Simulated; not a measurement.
Kinetic energies: the exact non-interacting value of the Kohn-Sham orbitals and orbital-free approximations, in hartree. Species: Ca17+ [He] 2s1; In2+ [Kr] 4d10 5s1; Mn [Ar] 3d5 4s2. All-electron calculation, non-relativistic Kohn-Sham, PBE, spin-polarised, spherical densities, point nucleus. Program: a radial shooting solver on a logarithmic mesh with Libxc functionals. Every spin shell is full or empty, so the densities are truly spherical. Functionals are evaluated on that one density, not self-consistently.

functional        Ca17+     In2+       Mn
exact           429.706  5738.95  1149.84
Thomas-Fermi     386.97   5433.8   1073.7
von Weizsacker   398.63   2401.3   606.22
TF + vW          785.60   7835.1   1679.9
TF + vW/5        466.70   5914.0   1194.9
APBEK            430.23   5746.5   1150.8
revAPBEK         433.70   5756.9   1154.0
Pearson          412.22   5686.3   1134.5
LKT              664.50   6849.6   1442.3
PG1              633.61   6612.0   1383.0
DePristo-Kress   429.02   5734.2   1148.8

Timing: 3 timed runs behind this took 0.1 to 0.29 s of wall time each, on one thread (processor not recorded).
